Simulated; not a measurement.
Pu4+, 90 electrons, occupied as [Hg] 5f5 6p5 (not the ground configuration).

All-electron calculation, Dirac Kohn-Sham, PBE, spin-unpolarised, spherical densities, finite nucleus; open shells fill j = l - 1/2 first; Fermi nuclear charge, rms radius 5.8948 fm. Program: a radial shooting solver on a logarithmic mesh with Libxc functionals.

Energy parts (eV):
| part | energy |
|---|---|
| total | -807265.40 |
| kinetic | 998738.99 |
| electron-nucleus | -2089265.18 |
| Hartree | 296780.78 |
| exchange-correlation | -13519.99 |

Orbitals (lengths in bohr, moments of r in powers of bohr; <r^-3> diverges for s and p1/2; r(max) is where P^2 peaks):
[
 {"orbital": "1s1/2", "occ.": "2", "eigenvalue (eV)": "-121909.4", "<r^-3>": "-", "r(max)": "0.007818", "small-component weight": "1.34e-01"},
 {"orbital": "2s1/2", "occ.": "2", "eigenvalue (eV)": "-22988.17", "<r^-3>": "-", "r(max)": "0.04700", "small-component weight": "3.17e-02"},
 {"orbital": "2p1/2", "occ.": "2", "eigenvalue (eV)": "-22211.46", "<r^-3>": "-", "r(max)": "0.03331", "small-component weight": "3.19e-02"},
 {"orbital": "2p3/2", "occ.": "4", "eigenvalue (eV)": "-17950.65", "<r^-3>": "38220", "r(max)": "0.04250", "small-component weight": "2.67e-02"},
 {"orbital": "3s1/2", "occ.": "2", "eigenvalue (eV)": "-5872.167", "<r^-3>": "-", "r(max)": "0.1328", "small-component weight": "1.09e-02"},
 {"orbital": "3p1/2", "occ.": "2", "eigenvalue (eV)": "-5512.439", "<r^-3>": "-", "r(max)": "0.1227", "small-component weight": "1.09e-02"},
 {"orbital": "3p3/2", "occ.": "4", "eigenvalue (eV)": "-4525.189", "<r^-3>": "9569", "r(max)": "0.1409", "small-component weight": "9.36e-03"},
 {"orbital": "3d3/2", "occ.": "4", "eigenvalue (eV)": "-3949.712", "<r^-3>": "1707", "r(max)": "0.1081", "small-component weight": "9.26e-03"},
 {"orbital": "3d5/2", "occ.": "6", "eigenvalue (eV)": "-3751.750", "<r^-3>": "1297", "r(max)": "0.1130", "small-component weight": "8.88e-03"},
 {"orbital": "4s1/2", "occ.": "2", "eigenvalue (eV)": "-1543.513", "<r^-3>": "-", "r(max)": "0.2951", "small-component weight": "3.99e-03"},
 {"orbital": "4p1/2", "occ.": "2", "eigenvalue (eV)": "-1379.109", "<r^-3>": "-", "r(max)": "0.2907", "small-component weight": "3.90e-03"},
 {"orbital": "4p3/2", "occ.": "4", "eigenvalue (eV)": "-1118.921", "<r^-3>": "2555", "r(max)": "0.3258", "small-component weight": "3.31e-03"},
 {"orbital": "4d3/2", "occ.": "4", "eigenvalue (eV)": "-855.7528", "<r^-3>": "429.5", "r(max)": "0.3132", "small-component weight": "3.10e-03"},
 {"orbital": "4d5/2", "occ.": "6", "eigenvalue (eV)": "-808.2057", "<r^-3>": "317.3", "r(max)": "0.3232", "small-component weight": "2.96e-03"},
 {"orbital": "4f5/2", "occ.": "6", "eigenvalue (eV)": "-462.0037", "<r^-3>": "79.39", "r(max)": "0.2735", "small-component weight": "2.62e-03"},
 {"orbital": "4f7/2", "occ.": "8", "eigenvalue (eV)": "-449.3812", "<r^-3>": "74.09", "r(max)": "0.2779", "small-component weight": "2.56e-03"},
 {"orbital": "5s1/2", "occ.": "2", "eigenvalue (eV)": "-375.4005", "<r^-3>": "-", "r(max)": "0.6098", "small-component weight": "1.31e-03"},
 {"orbital": "5p1/2", "occ.": "2", "eigenvalue (eV)": "-310.3201", "<r^-3>": "-", "r(max)": "0.6258", "small-component weight": "1.21e-03"},
 {"orbital": "5p3/2", "occ.": "4", "eigenvalue (eV)": "-247.1415", "<r^-3>": "617.7", "r(max)": "0.6979", "small-component weight": "1.01e-03"},
 {"orbital": "5d3/2", "occ.": "4", "eigenvalue (eV)": "-151.3254", "<r^-3>": "86.73", "r(max)": "0.7500", "small-component weight": "8.11e-04"},
 {"orbital": "5d5/2", "occ.": "6", "eigenvalue (eV)": "-141.9007", "<r^-3>": "63.12", "r(max)": "0.7734", "small-component weight": "7.66e-04"},
 {"orbital": "6s1/2", "occ.": "2", "eigenvalue (eV)": "-87.3493", "<r^-3>": "-", "r(max)": "1.288", "small-component weight": "3.29e-04"},
 {"orbital": "6p1/2", "occ.": "2", "eigenvalue (eV)": "-67.8514", "<r^-3>": "-", "r(max)": "1.396", "small-component weight": "2.70e-04"},
 {"orbital": "6p3/2", "occ.": "3", "eigenvalue (eV)": "-56.7599", "<r^-3>": "105.9", "r(max)": "1.578", "small-component weight": "2.12e-04"},
 {"orbital": "5f5/2", "occ.": "5", "eigenvalue (eV)": "-41.2263", "<r^-3>": "7.795", "r(max)": "0.9700", "small-component weight": "3.79e-04"},
 {"orbital": "5f7/2", "occ.": "0", "eigenvalue (eV)": "-40.0493", "<r^-3>": "7.118", "r(max)": "0.9884", "small-component weight": "3.64e-04"},
 {"orbital": "6d3/2", "occ.": "0", "eigenvalue (eV)": "-33.5431", "<r^-3>": "10.21", "r(max)": "1.990", "small-component weight": "1.24e-04"},
 {"orbital": "6d5/2", "occ.": "0", "eigenvalue (eV)": "-32.4393", "<r^-3>": "7.441", "r(max)": "2.058", "small-component weight": "1.17e-04"},
 {"orbital": "7s1/2", "occ.": "0", "eigenvalue (eV)": "-31.0524", "<r^-3>": "-", "r(max)": "2.826", "small-component weight": "8.35e-05"}
]

The highest occupied level is 5f5/2 at -41.226 eV. Summed over all electrons, <r^2> = 46.11 bohr^2, which gives a Langevin (diamagnetic) susceptibility term of -36.5 x 10^-6 cm^3/mol.

The run behind this took 0.29 s of wall time on one thread (processor not recorded).
